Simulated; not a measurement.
This geometry of CH$_{5}$AlBrCl (9 atoms, charge 0, multiplicity 1) is a first-order saddle point.

Theory: RKS PBE0-D4/def2-SVP.

```xyz
9
Properties=species:S:1:pos:R:3
Al 0.008 0.301 -0.019
Cl 0.174 -0.166 2.241
C 1.705 0.005 -0.913
H 1.901 -1.072 -1.044
H 1.712 0.465 -1.915
H 2.545 0.431 -0.341
H -1.451 -0.042 -0.514
Br -0.048 2.675 0.857
H 0.079 1.430 1.950
```

Q: Which two structures does it join? (They come from a converged band through this point; their orientation in space is the band's.)

A: Bonds broken: Br8–H9. Bonds formed: Cl2–H9.

First end point:

```xyz
9
Properties=species:S:1:pos:R:3
Al 0.028 0.018 0.063
Cl 0.133 -0.484 2.166
C 1.706 -0.026 -0.918
H 1.949 -1.066 -1.197
H 1.661 0.559 -1.851
H 2.545 0.353 -0.313
H -1.426 -0.061 -0.557
Br -0.013 2.735 0.836
H 0.044 1.998 2.071
```

Last end point:

```xyz
9
Properties=species:S:1:pos:R:3
Al -0.019 0.575 -0.217
Cl 0.233 -0.142 2.308
C 1.702 0.016 -0.930
H 1.804 -1.081 -0.943
H 1.813 0.365 -1.970
H 2.542 0.434 -0.354
H -1.425 -0.080 -0.528
Br -0.148 2.781 0.530
H 0.124 1.159 2.404
```

Q: How far does it lie above each of them?

A: 0.102 eV above the first and 0.135 eV above the second. This is the barrier of this one path; another mechanism may lie lower. The orbitals stay closed-shell, which can raise the energy where a bond breaks towards radicals; this wasn't checked here.

Run time: 3.4 min on 2 threads of Arm Neoverse V1, on a shared host, peak memory 0.27 GiB.
